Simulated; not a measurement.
Species: Se IV. Configuration: [Ar] 3d8 4s2 4p3 (not the ground configuration). Method: scalar-relativistic Kohn-Sham, PBE, spin-polarised, spherical densities, finite nucleus; open shells are filled with parallel spins first; Fermi nuclear charge, rms radius 4.14 fm; computed with a radial shooting solver on a logarithmic mesh with Libxc functionals.

Radial electron density D(r) = 4 pi r^2 rho(r):

```
   r/bohr * D(r) (the largest magnitude, 49.2, reaches the edge; | marks zero)
 0.001942 | *
 0.002549 | *
 0.003345 |   *
 0.004391 |     *
 0.005764 |         *
 0.007566 |             *
  0.00993 |                    *
  0.01293 |                           *
  0.01697 |                                    *
  0.02228 |                                           *
  0.02924 |                                              *
  0.03838 |                                             *
  0.05038 |                                        *
  0.06613 |                                      *
   0.0868 |                                          *
   0.1139 |                                                    *
   0.1495 |                                                      *
   0.1963 |                                           *
   0.2577 |                              *
   0.3382 |                             *
   0.4439 |                                  *
   0.5827 |                             *
   0.7648 |                *
   0.9959 |       *
    1.307 |    *
    1.716 |   *
    2.252 | *
    2.956 *
     3.88 *
    5.093 *
```

D(r) has 3 maxima, at r = 0.0309, 0.138, 0.462 bohr, and minima at 0.0640, 0.298 bohr, inside which lie 2.06, 10.94 electrons.

Time and hardware: the run behind this took 0.16 s of wall time on one thread of Arm Neoverse V2. The host was shared with other jobs.
